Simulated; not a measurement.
Br, 35 electrons, occupied as [Ar] 3d10 4s2 4p5. All-electron calculation, scalar-relativistic Kohn-Sham, PBEsol, spin-polarised, spherical densities, point nucleus; open shells are filled with parallel spins first. Program: a radial shooting solver on a logarithmic mesh with Libxc functionals.

Normalised radial functions P(r) = r R(r), r in bohr:

r	3p down	3d down	4s up
0.004218	0.0093	0.0001	0.0670
0.004833	0.0119	0.0001	0.0747
0.005537	0.0153	0.0001	0.0830
0.006343	0.0195	0.0002	0.0918
0.007267	0.0250	0.0003	0.1011
0.008326	0.0319	0.0004	0.1106
0.009539	0.0406	0.0006	0.1203
0.01093	0.0516	0.0009	0.1298
0.01252	0.0654	0.0013	0.1387
0.01434	0.0826	0.0018	0.1466
0.01643	0.1038	0.0027	0.1529
0.01868	0.1282	0.0038	0.1566
0.0214	0.1595	0.0056	0.1575
0.02452	0.1971	0.0081	0.1542
0.02809	0.2417	0.0116	0.1457
0.03218	0.2937	0.0166	0.1310
0.03687	0.3531	0.0237	0.1090
0.04224	0.4195	0.0335	0.0792
0.04839	0.4912	0.0471	0.0413
0.05544	0.5657	0.0656	-0.0043
0.06352	0.6386	0.0905	-0.0561
0.07277	0.7041	0.1235	-0.1115
0.08338	0.7541	0.1665	-0.1663
0.09552	0.7792	0.2216	-0.2151
0.1086	0.7703	0.2861	-0.2495
0.1244	0.7162	0.3694	-0.2669
0.1425	0.6069	0.4684	-0.2578
0.1633	0.4370	0.5822	-0.2170
0.187	0.2069	0.7081	-0.1430
0.2143	-0.0746	0.8410	-0.0390
0.2455	-0.3897	0.9734	0.0856
0.2813	-0.7118	1.0958	0.2152
0.3223	-1.0084	1.1973	0.3296
0.3692	-1.2461	1.2670	0.4069
0.423	-1.3968	1.2956	0.4277
0.4846	-1.4445	1.2782	0.3798
0.5552	-1.3889	1.2149	0.2617
0.631	-1.2561	1.1177	0.0953
0.723	-1.0553	0.9832	-0.1207
0.8283	-0.8255	0.8282	-0.3501
0.949	-0.5991	0.6661	-0.5627
1.087	-0.4013	0.5096	-0.7316
1.246	-0.2466	0.3696	-0.8377
1.427	-0.1378	0.2526	-0.8713
1.635	-0.0693	0.1616	-0.8345
1.873	-0.0309	0.0960	-0.7405
2.146	-0.0121	0.0525	-0.6104
2.459	-0.0041	0.0262	-0.4672
2.817	-0.0012	0.0118	-0.3310
3.201	-0.0003	0.0050	-0.2220
3.668	-0.0001	0.0017	-0.1333
4.202	0.0000	0.0005	-0.0728
4.814	0.0000	0.0001	-0.0359
5.516	0.0000	0.0000	-0.0157
6.319	0.0000	0.0000	-0.0060
7.24	0.0000	0.0000	-0.0020

3p down: eigenvalue -173.19 eV, 1 radial node at r = 0.207 bohr, <r> = 0.564 bohr, 90 % of the charge inside 0.862 bohr. 3d down: eigenvalue -66.628 eV, 0 radial nodes, <r> = 0.590 bohr, 90 % of the charge inside 0.973 bohr. 4s up: eigenvalue -20.486 eV, 3 radial nodes at r = 0.0548, 0.224, 0.672 bohr, <r> = 1.67 bohr, 90 % of the charge inside 2.50 bohr.

The run behind this took 0.21 s of wall time on one thread (processor not recorded).
